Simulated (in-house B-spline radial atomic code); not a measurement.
The outermost shell (largest non-relativistic mean radius) with and without relativity; Dirac values are averaged over j. Computed with a radial B-spline atomic code at the basis-set limit: non-relativistic Hartree-Fock and Dirac-Hartree-Fock, averages of the configuration (point nuclei without relativity, finite nuclei with it).

| ion | configuration | outermost shell | radius non-relativistic (bohr) | radius Dirac (bohr) | radius change (%) | level non-relativistic (eV) | level Dirac (eV) | spin-orbit splitting (eV) |
| --- | --- | --- | --- | --- | --- | --- | --- | --- |
| Li | [He] 2s1 | 2s | 3.8737 | 3.8733 | -0.0087405 | -5.342 | -5.3427 | - |
| B | [He] 2s2 2p1 | 2p | 2.2048 | 2.205 | 0.011121 | -8.432 | -8.4288 | 0.0025293 |
| Ar | [Ne] 3s2 3p6 | 3p | 1.663 | 1.6621 | -0.049254 | -16.082 | -16.064 | 0.20594 |
| Cu | [Ar] 3d10 4s1 | 4s | 3.3311 | 3.2615 | -2.0901 | -6.490 | -6.6606 | - |
| Kr | [Ar] 3d10 4s2 4p6 | 4p | 1.9516 | 1.944 | -0.39106 | -14.264 | -14.243 | 0.73927 |
| Tc | [Kr] 4d5 5s2 | 5s | 3.6498 | 3.5308 | -3.2606 | -6.394 | -6.6786 | - |
| Tm | [Xe] 4f13 6s2 | ? | ? | ? | ? | ? | ? | ? |
| Os | [Xe] 4f14 5d6 6s2 | ? | ? | ? | ? | ? | ? | ? |
| Hg | [Xe] 4f14 5d10 6s2 | ? | ? | ? | ? | ? | ? | ? |
| Cm | [Rn] 5f7 6d1 7s2 | 7s | 4.8621 | 4.0816 | -16.053 | -4.712 | -5.8968 | - |
| Ts | [Rn] 5f14 6d10 7s2 7p5 | 7p | 2.9825 | 2.8222 | -5.3754 | -9.574 | -10.781 | 9.8208 |
| Og | [Rn] 5f14 6d10 7s2 7p6 | 7p | 2.8203 | 2.6692 | -5.36 | -10.731 | -12.252 | 11.804 |

(1) Fill in the row of Tm.

(2) Fill in the row of Os.

(3) Fill in the row of Hg.

Results:

(1) outermost shell: 6s; radius non-relativistic (bohr): 4.5774; radius Dirac (bohr): 4.2785; radius change (%): -6.5297; level non-relativistic (eV): -4.924; level Dirac (eV): -5.2872.

(2) outermost shell: 6s; radius non-relativistic (bohr): 3.6037; radius Dirac (bohr): 3.1731; radius change (%): -11.95; level non-relativistic (eV): -6.556; level Dirac (eV): -7.867.

(3) outermost shell: 6s; radius non-relativistic (bohr): 3.3284; radius Dirac (bohr): 2.8434; radius change (%): -14.572; level non-relativistic (eV): -7.103; level Dirac (eV): -8.9263.

Timing: 24 timed runs behind this took 0.02 to 3.8 s of wall time each (median 0.34 s), on one thread (processor not recorded).
